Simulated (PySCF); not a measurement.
Someone meant to run PySCF with PBE0/6-31G on CH$_{6}$OSiZn (SMILES [CH3][Zn][O][SiH3]), singlet, at a GFN2-xTB geometry (such geometries of metal compounds can be far from the true shape).

Here is a job for PySCF.
```python
from pyscf import gto, scf, dft

mol = gto.M(
    atom='''
Zn   -0.47397957    0.37287745    0.57563987
C    -1.60216853    1.26041827    1.94580557
H    -1.88637348    0.56240259    2.72350905
H    -2.50816827    1.65566543    1.50335194
H    -1.07093413    2.08159555    2.41086357
O     0.52148752   -0.41025172   -0.63333745
Si    1.43214105   -1.12665847   -1.73931018
H     0.55351751   -1.91175758   -2.61619031
H     2.39105178   -1.99787306   -1.04738963
H     2.13143000   -0.08363357   -2.50113214
''',
    basis='6-31g',
    verbose=3,
)

mf = dft.RKS(mol)
mf = mf.define_xc_('0.25*HF + 0.75*PBE, PBE', xctype='GGA')
mf.kernel()
```

What the program printed (banner, timings and long lists left out):

```
converged SCF energy = -2158.67456607961
```

Task: Diagnose this run.

Result: The hybrid was given through define_xc_ with an HF term. The run ends without an error, but the exact-exchange term is dropped: -2158.67457 Eh against -2184.94548 Eh for the correct input. Mend: mf.xc = 'pbe0'.
```diff
 mf = dft.RKS(mol)
-mf = mf.define_xc_('0.25*HF + 0.75*PBE, PBE', xctype='GGA')
+mf.xc = 'pbe0'
 mf.kernel()
```
